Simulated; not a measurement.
Geometry (Å), basis def2-TZVPD:
```xyz
3

Ge     0.14874    -0.02320     0.18657
O      0.91304     0.23121    -1.31521
O     -1.50799    -0.13843     0.56892
```

Output of a run of the program:

```
Functional definition: wB97X
integrals: 0.07 GiB planned
782 factors; their error is unknown
integrals: 0.10 GiB planned
180 factors; integrals over basis functions are off by at most 9.7e-5 eV
mean field: 0.57 GiB planned
mean field evaluation 1: about -60598.9515 eV, gradient 8.0e1 eV
mean field evaluation 2: about -60569.6890 eV, gradient 1.5e2 eV
mean field evaluation 4: about -60611.1912 eV, gradient 2.7e0 eV
mean field evaluation 8: about -60611.2102 eV, gradient 1.3e-1 eV
mean field evaluation 16: about -60611.3628 eV, gradient 1.8e-4 eV
mean field -60611.36276606 eV, -2227.4264977953 hartree, gradient 1.8e-5 eV, S^2 0.000000; 0 other end points of the search recorded, 0 dependent functions left out
reference -60611.36272528 eV, -2227.4264962968 hartree; 24, 24 occupied and 110, 110 virtual orbitals, 782 factors
Total energy: -60611.36272528 eV, -2227.4264962968 hartree
```

Write an input that produces this run.

One answer among several that fit: 
Input:
```yaml
crystal:
  periodic: [false, false, false]
  atoms:
    - {symbol: Ge, position_ang: [0.14873945, -0.02319735, 0.18657275]}
    - {symbol: O, position_ang: [0.91303674, 0.23121470, -1.31521284]}
    - {symbol: O, position_ang: [-1.50799452, -0.13842532, 0.56892185]}
basis:
  gaussian:
    orbitals: def2-TZVPD
hamiltonian:
  xc: {name: wB97X}
```
